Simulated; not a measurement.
The numbers below are computed, except where a source is named.
Question: The mean radii <r> (bohr) of the occupied orbitals of an atom or ion are listed with their occupations. Code: a radial shooting solver on a logarithmic mesh with Libxc functionals. Model: scalar-relativistic Kohn-Sham, BLYP, spin-polarised, spherical densities, finite nucleus; Fermi nuclear charge, rms radius of each element as measured or else 0.836 A^(1/3) + 0.57 fm.

| orbital | occ. | <r> |
|---|---|---|
| 1s up | 1 | 0.01280 |
| 1s down | 1 | 0.01280 |
| 2s up | 1 | 0.05371 |
| 2s down | 1 | 0.05371 |
| 2p up | 3 | 0.05064 |
| 2p down | 3 | 0.05064 |
| 3s up | 1 | 0.1387 |
| 3s down | 1 | 0.1387 |
| 3p up | 3 | 0.1439 |
| 3p down | 3 | 0.1439 |
| 3d up | 5 | 0.1312 |
| 3d down | 5 | 0.1312 |
| 4s up | 1 | 0.2989 |
| 4s down | 1 | 0.2989 |
| 4p up | 3 | 0.3238 |
| 4p down | 3 | 0.3238 |
| 4d up | 5 | 0.3351 |
| 4d down | 5 | 0.3351 |
| 4f up | 7 | 0.3276 |
| 4f down | 7 | 0.3275 |
| 5s up | 1 | 0.6141 |
| 5s down | 1 | 0.6128 |
| 5p up | 3 | 0.6936 |
| 5p down | 3 | 0.6918 |
| 5d up | 5 | 0.8074 |
| 5d down | 5 | 0.8054 |
| 6s up | 1 | 1.353 |
| 6s down | 1 | 1.365 |
| 6p up | 3 | 1.703 |
| 6p down | 3 | 1.732 |
| 5f up | 7 | 1.273 |
| 7s up | 1 | 3.618 |
| 5f down | 1 | 1.338 |

Name the element and its charge. Open shells, if any, are filled with parallel spins first.

Answer: Z = 96, curium, charge +1: Cm+ in [Rn] 5f8 7s1. The 1s radius gives Z: for a bare nucleus <r> = (2 gamma + 1)/(2Z) with gamma = sqrt(1 - (Z/c)^2), 0.01264 bohr for Z = 96, and screening makes it slightly larger (0.01280 here). The occupations add up to 95, and the charge is Z minus that.

The calculation behind this took 0.39 s of wall time on one thread (processor not recorded).
